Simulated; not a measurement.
Reaction (redistribution): `C[Se][SiH3]` + `B[S][GaH][Cl]` → `C[Se][GaH][Cl]` + `BS[SiH3]`

Isolated molecules relaxed with PBE0-D4/def2-TZVP; ΔE leaves out vibrations. CCSD(T)/CBS is the MP2 limit (def2-TZVPP, def2-QZVPP) plus CCSD(T) − MP2 in def2-TZVPP, frozen cores. DFT in def2-TZVPP. B3LYP here is the variant with VWN-RPA as its local correlation; programs differ in this. HSE06 is defined as in plane-wave codes. For Ga, Se outer-core shells are correlated without core-valence functions, which leaves a few kJ/mol of doubt a bond. Scalar relativity is left out up to krypton. Each species was taken in one conformer, which may not be the lowest.

| level | ΔE (kJ/mol) | difference from CCSD(T)/CBS |
| --- | --- | --- |
| LDA (SPW92) | -19.4 | -2.1 |
| PBE-D4 | -18.1 | -0.8 |
| revPBE-D4 | -17.7 | -0.4 |
| BLYP-D4 | -20.1 | -2.8 |
| r2SCAN-D4 | -18.7 | -1.4 |
| B97M-V | -16.7 | 0.6 |
| PBE0-D4 | -17.1 | 0.2 |
| B3LYP-D4 | -19.2 | -1.9 |
| r2SCANh-D4 | -18.3 | -1.0 |
| r2SCAN0-D4 | -17.7 | -0.4 |
| HSE06-D4 | -17.0 | 0.3 |
| BHLYP-D4 | -18.6 | -1.3 |
| CAM-B3LYP-D4 | -18.2 | -0.9 |
| ωB97X-V | -16.9 | 0.4 |
| ωB97M-V | -17.2 | 0.1 |
| B2PLYP | -17.6 | -0.3 |
| PBE-QIDH | -16.4 | 0.9 |
| PBE | -17.0 | 0.3 |
| revPBE | -15.4 | 1.9 |
| r2SCAN | -18.4 | -1.1 |
| PBE0 | -16.1 | 1.2 |
| B3LYP | -17.4 | -0.1 |
| r2SCANh | -18.0 | -0.7 |
| r2SCAN0 | -17.4 | -0.1 |
| HSE06 | -16.1 | 1.2 |
| BHLYP | -17.1 | 0.2 |
| CAM-B3LYP | -17.2 | 0.1 |
| LC-ωPBE | -15.0 | 2.3 |
| RPA@PBE/def2-TZVPP | -17.7 | -0.4 |
| HF/def2-SVP | -14.7 | 2.6 |
| MP2/def2-SVP | -15.0 | 2.3 |
| CCSD/def2-SVP | -15.3 | 2.0 |
| CCSD(T)/def2-SVP | -15.6 | 1.7 |
| HF/def2-TZVPP | -15.4 | 1.9 |
| MP2/def2-TZVPP | -17.2 | 0.1 |
| CCSD/def2-TZVPP | -16.7 | 0.6 |
| CCSD(T)/def2-TZVPP | -17.2 | 0.1 |
| HF/CBS(def2) | -15.1 | 2.2 |
| MP2/CBS(def2) | -17.2 | 0.1 |
| CCSD/CBS(def2) | -16.7 | 0.6 |
| CCSD(T)/CBS | -17.3 | 0 |

Largest T1 diagnostic among the species: 0.014.

Leaving LDA and LC-ωPBE aside and taking each functional with its dispersion term where it has one, the values spread over 3.6 kJ/mol, from BLYP-D4 to PBE-QIDH.

CCSD(T)/CBS has its own doubt, a few kJ/mol and more with outer-core shells, so smaller differences from it don't rank the levels.

Wall-clock times of runs on species here (7 to 9 atoms): BLYP-D4/def2-TZVPP single point (4 runs), 1.9 to 4.4 s each on 2 threads; PBE0-D4/def2-TZVPP single point (4 runs), 2.4 to 7 s each on 2 threads; HSE06-D4/def2-TZVPP single point, 7.5 s on 2 threads; r2SCAN0-D4/def2-TZVPP single point (4 runs), 4.4 to 11 s each on 2 threads; wB97M-V/def2-TZVPP single point (4 runs), 10 to 26 s each on 2 threads; PBE0-D4/def2-TZVP vibrational analysis (4 runs), 72 s to 4 min each on 2 threads, plus one NVIDIA H100 GPU for one of the runs. They ran on AMD EPYC 7R13 or Arm Neoverse V1 (where recorded). Some hosts and some GPUs were shared, and the program was a development build.
